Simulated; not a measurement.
Er XXVIII, configuration [Kr] 4d5. Method: Dirac Kohn-Sham, PBE, spin-unpolarised, spherical densities, finite nucleus; open shells fill j = l - 1/2 first; Fermi nuclear charge, rms radius 5.2516 fm; computed with a radial shooting solver on a logarithmic mesh with Libxc functionals.

Unscreened Slater integrals over Kohn-Sham orbitals (eV). Large and small components are both included.

F0(4d5/2,4d5/2): 48.987
F2(4d5/2,4d5/2): 25.077
F4(4d5/2,4d5/2): 17.055
F0(4d5/2,4d3/2): 49.300
F2(4d5/2,4d3/2): 25.210
G2(4d5/2,4d3/2): 25.127
G4(4d5/2,4d3/2): 17.091
F0(4d5/2,4p3/2): 49.088
F2(4d5/2,4p3/2): 25.285
G1(4d5/2,4p3/2): 31.514
G3(4d5/2,4p3/2): 20.161
F0(4d5/2,4p1/2): 50.183
G3(4d5/2,4p1/2): 20.652
F0(4d3/2,4d3/2): 49.622
F2(4d3/2,4d3/2): 25.358
F0(4d3/2,4p3/2): 49.399
F2(4d3/2,4p3/2): 25.404
G1(4d3/2,4p3/2): 31.457
G3(4d3/2,4p3/2): 20.160
F0(4d3/2,4p1/2): 50.523
G1(4d3/2,4p1/2): 32.781
F0(4p3/2,4p3/2): 49.305
F2(4p3/2,4p3/2): 25.807
F0(4p3/2,4p1/2): 50.391
G2(4p3/2,4p1/2): 26.004
F0(4p1/2,4p1/2): 51.591

Cost: the calculation behind this took 0.08 s of wall time on one thread (processor not recorded).
